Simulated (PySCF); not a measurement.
Numbering as in the mapped SMILES `[NH2:1][c:2]1[cH:3][cH:4][cH:5][n:6][cH:7]1`. Each H is labelled by its parent atom.

GIAO PBE0/pcSseg-1 shifts (PySCF, gas phase, non-relativistic, equivalent atoms averaged), each against references optimised in the same way as the molecule (NH3, TMS).

On the GFN2-xTB geometry: N6 363.8, N1 69.9, C2 147.0, C5 144.1, C7 139.6, C4 128.5, C3 122.8, H(C7) 8.29, H(C5) 8.24, H(C4) 7.18, H(C3) 6.94, H(N1) 3.36 ppm.

What changes on the PBE0-D3(BJ)/def2-SVP geometry?

Results:


```tsv
atoms	δ (ppm)	change
N6	366.0	+2.2
N1	69.6	-0.3
C2	146.2	-0.8
C5	143.7	-0.4
C7	139.6	+0.0
C4	128.6	+0.1
C3	122.0	-0.8
H(C7)	8.11	-0.18
H(C5)	8.08	-0.16
H(C4)	6.96	-0.22
H(C3)	6.73	-0.21
H(N1)	3.01	-0.35
```

Bonds between heavy atoms that differ most (equivalent bonds averaged): C7–C2 1.400 → 1.410 Å, C5–N6 1.323 → 1.331 Å, C3–C4 1.382 → 1.389 Å, C4–C5 1.387 → 1.394 Å, N6–C7 1.316 → 1.323 Å. Mean change of bonds to hydrogen: N–H +0.004 Å, C–H +0.014 Å.

Of two timed runs behind this (PBE0/pcSseg-1 NMR shielding; inputs of 13 atoms), the shorter needed 12 s of wall time and the longer 15 s, on one thread (processor not recorded).
